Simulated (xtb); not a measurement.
C2H7N, charge +1, doublet, geometry from GFN2-xTB (a state made from the parent by changing its charge; the spin is typed, not shown lowest); GFN2-xTB with ALPB(water) (xtb 6.7.1).

A correct input:

xtb was given this input:
```
$ xtb mol.xyz --gfn 2 --chrg 1 --uhf 1 --alpb water --json

# file mol.xyz
10

C      1.16462032     0.49450601     0.01295376
C      0.05101631    -0.49634506    -0.14504533
N     -1.22392597    -0.02923642     0.12425339
H      2.12232609     0.03717846    -0.21925933
H      1.02729538     1.35887726    -0.64090065
H      1.20823305     0.88895655     1.03080842
H      0.25043837    -1.41179642     0.46113189
H      0.07477930    -0.95558498    -1.16180745
H     -2.03205693    -0.63143980     0.04244100
H     -1.37735325     0.92949821     0.41036181
```

It converges to -10.36534 Eh.

Edit:
```diff
-$ xtb mol.xyz --gfn 2 --chrg 1 --uhf 1 --alpb water --json
+$ xtb mol.xyz --gfn 3 --chrg 1 --uhf 1 --alpb water --json
```

**Question.** What does the program do after this edit?

**Answer.** --gfn 3 names no method. The program accepts it and gives the same energy as the correct input, -10.36534 Eh, so here the slip does no harm.

Edit:
```diff
-$ xtb mol.xyz --gfn 2 --chrg 1 --uhf 1 --alpb water --json
+$ xtb mol.xyz --gfn 2 --chrg 1 --uhf 2 --alpb water --json
```

**Question.** What does the program do after this edit?

**Answer.** --uhf was given the multiplicity, not the number of unpaired electrons. The program accepts it and gives the same energy as the correct input, -10.36534 Eh, so here the slip does no harm.

Edit:
```diff
-$ xtb mol.xyz --gfn 2 --chrg 1 --uhf 1 --alpb water --json
+$ xtb mol.xyz --gfn 2 --chrg 1 --uhf 1 --json
 # file mol.xyz
-10
+9
```

**Question.** What happens when this is run?

**Answer.** The first line of the XYZ file counts one atom too few, so the last H is not read; --alpb water is also gone, so the run is in the gas phase. The run ends without an error, but with the wrong result: -9.66118 Eh against -10.36534 Eh for the correct input (441.9 kcal/mol, from the missing atom and the missing solvent together; the solvation term of the correct run is -0.108 Eh). Signs: gap 0.17 eV in place of 10.92 eV; gradient norm 0.078 Eh/bohr in place of 0.008 Eh/bohr.

Edit:
```diff
 # file mol.xyz
-10
+11
+C     1.16462032    0.49450601    0.01295376
```

**Question.** What does the program do after this edit?

**Answer.** The line of atom 1 was pasted twice. The program stops before any SCF cycle: `-1- Found *very* short distance of  0.000E+00 for C1-C2`.
